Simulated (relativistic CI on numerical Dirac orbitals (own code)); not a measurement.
## Inner-shell lines of Tc XIX

Calculated at this level of theory: Dirac-Coulomb-Breit CI, orbitals from a KLI potential per configuration, model QED (radiative potential, 1s self-energy scaled to tabulated hydrogen-like ionisation energies), unscaled Slater integrals (own radial code, finite nucleus).

CI space (outside the closed core 1s2 2p6 3s2 3p6): 2s²3d⁷, 2s3d⁷4p. Levels of other configurations are missing.

The table holds the strongest lines. The upper levels have an inner-shell vacancy. Auger decay, open to those above the ionisation limit, is not computed, and radiative decays to configurations outside the model are missing too. Absolute energies can be off by a few tenths of a per cent, so close lines can change order. LS names give the leading component, which can be well under half, for lower levels too. Brackets number the levels in order of energy.

```tsv
E (eV)	Upper	Lower	A (s⁻¹)	gA (s⁻¹)
3179.9	2s3d⁷4p ⁴I°13/2 [65]	2s²3d⁷ ²H11/2 [10]	4.77e+12	6.68e+13
3180.1	2s3d⁷4p ⁴H°11/2 [52]	2s²3d⁷ ²G9/2 [6]	4.02e+12	4.83e+13
3183.6	2s3d⁷4p ⁴G°9/2 [43]	2s²3d⁷ ⁴F7/2 [2]	4.94e+12	4.94e+13
3183.8	2s3d⁷4p ⁴G°7/2 [48]	2s²3d⁷ ⁴F5/2 [3]	6.10e+12	4.88e+13
3184.2	2s3d⁷4p ⁴G°5/2 [58]	2s²3d⁷ ⁴F3/2 [4]	6.92e+12	4.15e+13
3184.2	2s3d⁷4p ⁶F°9/2 [37]	2s²3d⁷ ⁴F9/2 [1]	4.08e+12	4.08e+13
3184.4	2s3d⁷4p ⁶G°11/2 [39]	2s²3d⁷ ⁴F9/2 [1]	3.63e+12	4.36e+13
3184.9	2s3d⁷4p ⁴D°7/2 [40]	2s²3d⁷ ⁴F9/2 [1]	6.27e+12	5.02e+13
3186.3	2s3d⁷4p ²I°11/2 [140]	2s²3d⁷ ²H9/2 [13]	5.35e+12	6.42e+13
3186.3	2s3d⁷4p ⁴H°11/2 [91]	2s²3d⁷ ²G9/2 [6]	3.82e+12	4.58e+13
3186.7	2s3d⁷4p ⁴G°11/2 [92]	2s²3d⁷ ²G9/2 [6]	3.25e+12	3.90e+13
3187.0	2s3d⁷4p ²D°5/2 [183]	2s²3d⁷ ²F7/2 [17]	7.47e+12	4.48e+13
3187.2	2s3d⁷4p ²G°9/2 [94]	2s²3d⁷ ²G9/2 [6]	4.69e+12	4.69e+13
3187.5	2s3d⁷4p ²I°13/2 [121]	2s²3d⁷ ²H11/2 [10]	6.34e+12	8.88e+13
3188.2	2s3d⁷4p ²H°9/2 [154]	2s²3d⁷ ²H9/2 [13]	6.51e+12	6.51e+13
3188.7	2s3d⁷4p ²G°9/2 [132]	2s²3d⁷ ²H11/2 [10]	5.23e+12	5.23e+13
3189.2	2s3d⁷4p ²F°7/2 [195]	2s²3d⁷ ²F7/2 [17]	5.79e+12	4.63e+13
3189.9	2s3d⁷4p ²H°11/2 [142]	2s²3d⁷ ²H11/2 [10]	7.26e+12	8.71e+13
3190.1	2s3d⁷4p ²F°5/2 [228]	2s²3d⁷ ²D5/2 [19]	7.78e+12	4.67e+13
3193.6	2s3d⁷4p ²G°9/2 [212]	2s²3d⁷ ²F7/2 [17]	3.95e+12	3.95e+13
```

Run time: the run behind this took 0.5 s of wall time on one thread (processor not recorded).
